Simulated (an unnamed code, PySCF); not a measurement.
C5H15NSi. Atoms are numbered in the order given.

```xyz
22

C      1.7131    -1.0617     0.9993
N      1.1390    -0.0851     0.1121
C      2.0082     0.2607    -0.9811
Si    -0.5962     0.1339     0.0008
C     -1.4276    -1.2185    -1.0186
C     -1.3141     0.1129     1.7380
C     -0.9382     1.7981    -0.8037
H      1.0459    -1.2635     1.8499
H      1.9244    -2.0334     0.5032
H      2.6729    -0.7015     1.4173
H      2.2439    -0.6006    -1.6426
H      1.5614     1.0459    -1.6082
H      2.9751     0.6519    -0.6100
H     -1.2499    -2.2118    -0.5757
H     -2.5179    -1.0685    -1.0799
H     -1.0328    -1.2362    -2.0472
H     -0.8002     0.8384     2.3877
H     -1.2482    -0.8792     2.2109
H     -2.3811     0.3849     1.7009
H     -2.0172     2.0162    -0.7582
H     -0.6464     1.8226    -1.8651
H     -0.4050     2.6077    -0.2815
```
Charge 0, spin multiplicity 1.

The structure is a stationary point at PBE0-D3(BJ)/def2-SVP. The isomer is the one that the SMILES or the coordinates give; other isomers of the formula were not compared. One conformer was computed; it need not be the lowest.

Vertical ionisation energy (IE) and electron affinity (EA) in eV. Rows of orbital energies are one-electron estimates. Where ΔSCF, EOM or ADC give a negative EA the extra electron is unbound and the value depends on the basis.

```tsv
level	IE	EA
−ε(HOMO), −ε(LUMO), CAM-B3LYP/def2-SVP (PySCF)	7.20	-2.27
ΔSCF, CAM-B3LYP/def2-SVPD (unnamed code), final states of multiplicity 2 and 2	___	___
```

Problem. What belongs in the gaps? (Estimate from the structure and the level; the computed values follow.)

Solution. 
- ΔSCF, CAM-B3LYP/def2-SVPD (unnamed code), final states of multiplicity 2 and 2, IE: 7.91
- ΔSCF, CAM-B3LYP/def2-SVPD (unnamed code), final states of multiplicity 2 and 2, EA: -1.68

Problem. What vertical singlet–triplet gap does ΔSCF give with CAM-B3LYP/def2-SVPD (unnamed code)? (An estimate is asked for; the answer gives what the named calculation found.)

Solution. 5.63 eV (triplet above singlet where positive).
